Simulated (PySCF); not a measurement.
Work out the structure from these simulated measurements.

Elements present: C and H. Monoisotopic mass: 120.0939 u.

* Rotational structure: rotational constants A, B, C: 1.547, 1.546, 1.289 GHz [PBE0-D3(BJ)/def2-SVP]
* Triplet: lowest triplet excitation (Tamm–Dancoff): 4.16 eV [TDA PBE0/def2-SVPD]
* UV, first state: lowest singlet excitation: 5.95 eV (209 nm, f = 0.002 summed over 2 states within 0.01 eV) [TDDFT PBE0/def2-SVPD]
* Valence photoelectron: vertical ionisation energy: 9.12 eV [ΔSCF PBE0/def2-SVPD]
* Polarisability: 110.5 au [PBE0/def2-SVPD]
* UV, strongest line: among the 10 lowest singlet transitions: S3/S4 at 6.39 eV (194 nm, f = 0.624 summed over these states) [TDDFT PBE0/def2-SVPD]
* Dipole: 0.00 D [PBE0/def2-SVPD]
* 1H NMR: chemical shifts (computed TMS as zero) by class: 5.69 (4 H), 5.30 (4 H), 5.26 (4 H) ppm [GIAO KT2/pcSseg-1]
* 13C NMR: chemical shifts (computed TMS as zero) by class: 140.3 (4 C), 114.2 (4 C), 60.1 (1 C) ppm [GIAO KT2/pcSseg-1]

Gas-phase values; electronic properties from PySCF, density fitting. Levels stand in brackets. Isolated species at its PBE0-D3(BJ)/def2-SVP geometry (one conformer only). NMR values are class means; diastereotopic atoms form classes of their own.

**Question.** Which formula fits the mass and the elements?

**Answer.** C9H12 (calculated 120.0939). No other formula that holds each of these elements comes within 0.0003 u with a fitting electron parity and a possible valence count.

**Question.** Give a SMILES that accounts for the data.

**Answer.** Numbering: `[CH2:1]=[CH:2][C:3]([CH:4]=[CH2:5])([CH:6]=[CH2:7])[CH:8]=[CH2:9]`. Its formula, C9H12, gives 4 degrees of unsaturation: 0 rings and 4 π bonds in the structure found. 9 carbons fall into 3 classes; from least to most shielded: alkene CH carbon [C2/C4/C6/C8] (140.3 ppm, 4 C), terminal =CH2 carbon [C1/C5/C7/C9] (114.2 ppm, 4 C), allylic carbon [C3] (60.1 ppm). Hydrogen classes from least to most shielded: 4 H on 4 alkene CH carbons, C2/C4/C6/C8 (5.69 ppm), 4 H on 4 terminal =CH2 carbons, C1/C5/C7/C9 (5.30 ppm), 4 H on 4 terminal =CH2 carbons, C1/C5/C7/C9 (5.26 ppm). The vanishing dipole is forced by symmetry. The optimised geometry has point group S4 and is an oblate symmetric top (the spread among constants that symmetry makes equal is optimisation noise). Structure: `C=CC(C=C)(C=C)C=C` (tetravinylmethane). Computed isomers that give other values at the same levels: `CCc1ccccc1C` (lowest singlet excitation: 5.31 eV (234 nm, f = 0.002)); `C=CCC1=CCC=CC1` (lowest singlet excitation: 5.46 eV (227 nm, f = 0.015)). The assignments are read from this structure; whether some other isomer fits the data as well wasn't checked.

The values belong to the conformer `[CH2:1]=[CH:2][C:3]([CH:4]=[CH2:5])([CH:6]=[CH2:7])[CH:8]=[CH2:9]`: C1–C2–C3–C4 16°, C2–C3–C4–C5 -133°, C2–C3–C6–C7 -15°, C2–C3–C8–C9 -106°.

Wall-clock times with 21 atoms in the input: KT2/pcSseg-1 NMR shielding, 48 s; PBE0-D3(BJ)/def2-SVP geometry optimisation, 2.2 min; TDDFT PBE0/def2-SVPD (3 runs), 4 to 7.5 min each. They ran on one thread (processor not recorded). The times give a sense of scale, and aren't a controlled comparison.
